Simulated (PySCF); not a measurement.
## Structure from NMR data

The spectra below were simulated for a compound C3H7ClO3Si.

¹H NMR (400 MHz, computed): δ 5.55 (m, 2H), 5.44 (m, 2H), 0.43 (s, 3H).

¹³C{¹H} NMR (computed): δ 95.3, 5.8.

Theoretical values (PySCF 2.14.0 with density-fitted response routines): structure optimised with GFN2-xTB, σ from GIAO-PBE0/pcSseg-1. Gas phase, equivalent nuclei averaged, one conformer, non-relativistic.

δ = σ(ref) − σ, references computed at the same level: ¹H (31.72 ppm), ¹³C (186.93 ppm) against TMS.

Question: Which candidate is it?
A. CO[Si@H](Cl)OC(C)=O
B. C[Si]1(Cl)OCOCO1
C. COC(=O)OC[SiH2]Cl
D. CO[Si](Cl)(C=O)OC
E. O[Si@H]1OC[C@H](Cl)CO1

Answer: B. 

Rings plus π bonds: 1 (1 ring in the answer). 2 carbon signals for 3 carbons: some carbons are equivalent by symmetry or fast rotation. Carbon types of the structure: 2 × CH2, 1 × CH3, which accounts for all hydrogens. δC 95.3: sp3 carbon bearing two oxygens; 2 electronegative neighbours deshield it. δC 5.8: methyl carbon bonded to Si; an electropositive neighbour leaves it electron-rich and shielded. δH 5.55, 5.44: hydrogen on an sp3 carbon bearing two oxygens; its carbon carries O, which withdraws density. δH 0.43: hydrogen on a methyl carbon bonded to Si; an electropositive neighbour shields it, as in TMS itself.

The others: CO[Si@H](Cl)OC(C)=O would give 3 carbon signals, not 2; CO[Si](Cl)(C=O)OC would give 2 signals for carbon-bound and other non-exchanging H, not 3; O[Si@H]1OC[C@H](Cl)CO1 would give 4 signals for carbon-bound and other non-exchanging H, not 3; COC(=O)OC[SiH2]Cl would give 3 carbon signals, not 2.

Shifts are as computed. Against solution values, carbons near 30 ppm lie about +3 ppm off and those near 130 ppm about +5 ppm. Of 1309 compounds with measured shifts, 239 miss one by over three times the rms of a fit or turn the order of signals round; such compounds aren't used in these exercises. No couplings were computed; multiplicities are counted from neighbouring protons, with m where these are inequivalent, close in shift, in a saturated or five-membered ring or joined by F or P, and br s for small geminal =CH2 splittings.

Time and hardware: 5 timed runs behind this (PBE0/pcSseg-1 NMR shielding; inputs of 15 atoms) took 52 to 67 s of wall time each (median 64 s), on one thread of Arm Neoverse N1. The hosts were shared with other jobs, which can slow a run.
